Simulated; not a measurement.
The structure below was handed to an optimiser as a first guess. B2Cl3 (intended: SMILES Cl[B]B(Cl)Cl), positions of B2 and Cl5 exchanged.

```xyz
5

Cl     2.5620    -0.3484    -0.0267
B     -1.8794    -1.1480    -0.0780
B     -0.5724     0.0169    -0.0049
Cl    -1.0563     1.7331     0.1355
Cl     0.9462    -0.2536    -0.0260
```
Charge 0, spin multiplicity 2.

The numbers are results of PBE0/def2-TZVP, unrestricted as run, not measurements.

After 16 energy evaluations the energy has fallen by 178.6 kcal/mol and it ends as a complex of B2Cl2 + Cl (closest contact Cl1···Cl5 2.7 Å). Against the start: No longer counted as bonds: Cl1–Cl5 (1.62 → 2.74 Å). The end point (C1): minimum.

Final geometry:
```xyz
5

Cl     3.0028     0.0904     0.3694
B     -2.1239    -0.9686     0.1746
B     -0.7415    -0.0087    -0.0988
Cl    -0.8042     1.6683     0.3141
Cl     0.6669    -0.7814    -0.7594
```

Another start of this set ends 120.9 kcal/mol lower at this level (the intended structure, SMILES Cl[B]B(Cl)Cl; C2v). <S²> is 1.40 against 0.75 for a pure state, so the energy is that of a mixture of spin states. Which piece holds the spin is not read from the run. Bonds are judged by distance (1.2 times the sum of covalent radii, 1.32 for bridging hydrogen, 1.5 where pieces are held stiffly; atoms across a flat four-ring of two O, N, S or halogen bridges, and doubly bridged s-block atoms, are not joined).

The first relaxation and Hessian took around 20 core-minutes (rough).
